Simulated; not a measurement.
Reactions of CH₈N₂OSi, SMILES `N[SiH2]NCO`.

Isolated molecules relaxed with PBE0-D4/def2-TZVP; ΔE leaves out vibrations. CBS: MP2 limit from def2 TZ/QZ plus the TZ coupled-cluster correction, frozen cores. This one scheme is used for every species. DFT in def2-TZVPP. B3LYP here is the variant with VWN-RPA as its local correlation; programs differ in this. def2 core potentials past Kr. For Br, Hf outer-core shells are correlated without core-valence functions, which leaves a few kJ/mol of doubt a bond. Scalar relativity is left out up to krypton. Each species was taken in one conformer, which may not be the lowest. Close contacts that the SMILES don't draw, and that count in the energies: S···Al 2.53 Å in `F[SiH]([AlH2])S`.

```tsv
reaction	B3LYP-D4 (kcal/mol)	r2SCAN-D4 (kcal/mol)
`N[SiH2]NCO` + `O[SiH2]S[SiH2]F` → `N[SiH2]S[SiH2]F` + `OCN[SiH2]O`	-1.6	-1.7
`N[SiH2]NCO` + `C[CH]([AlH2])CO` → `OCN[SiH2]O` + `C[CH]([AlH2])CN`	-12.3	-12.4
`N[SiH2]NCO` + `CO[SiH3]` → `N[SiH2]O[SiH3]` + `CNCO`	-19.6	-20.0
`N[SiH2]NCO` + `N[SiH3]` → `OCN[SiH3]` + `N[SiH2]N`	-0.1	-0.1
`N[SiH2]NCO` + `[OH][Hf]([OH])([OH])[Br]` → `OCN[SiH2]Br` + `[NH2][Hf]([OH])([OH])[OH]`	17.6	18.4
`N[SiH2]NCO` + `F[SiH]([AlH2])S` → `N[SiH2][SiH](F)S` + `OC[NH][AlH2]`	-8.9	-6.9
`N[SiH2]NCO` + `CBO[SiH](N)F` → `N[SiH2]O[SiH](N)F` + `CBNCO`	-17.4	-17.2
`N[SiH2]NCO` + `C#CS` → `C#CSCO` + `N[SiH2]N`	-3.8	-4.9
`N[SiH2]NCO` + `CBC(C)F` → `CC(F)[SiH2]N` + `CBNCO`	-15.3	-14.9
```

Q: Give the CCSD(T)/CBS values in the same order. (An estimate is asked.)

A: Computed: -1.5, -12.9, -20.6, 0.0, 17.8, -7.9, -17.4, -3.9, -14.8 kcal/mol.

Largest T1 diagnostic: 0.015, for `[NH2][Hf]([OH])([OH])[OH]`.

Wall-clock times of runs on species here (5 to 15 atoms): PBE0-D4/def2-TZVPP single point (25 runs), 0.6 to 7 s each on 2 to 4 threads, plus one NVIDIA H100 GPU for 2 of the runs; CCSD(T)/def2-TZVPP single point (25 runs), 3.6 s to 14 min each on 2 to 4 threads, plus one NVIDIA H100 GPU for 4 of the runs. They ran on various AMD EPYC and Arm Neoverse processors (where recorded). Some hosts and some GPUs were shared with other jobs. The program was a development build.
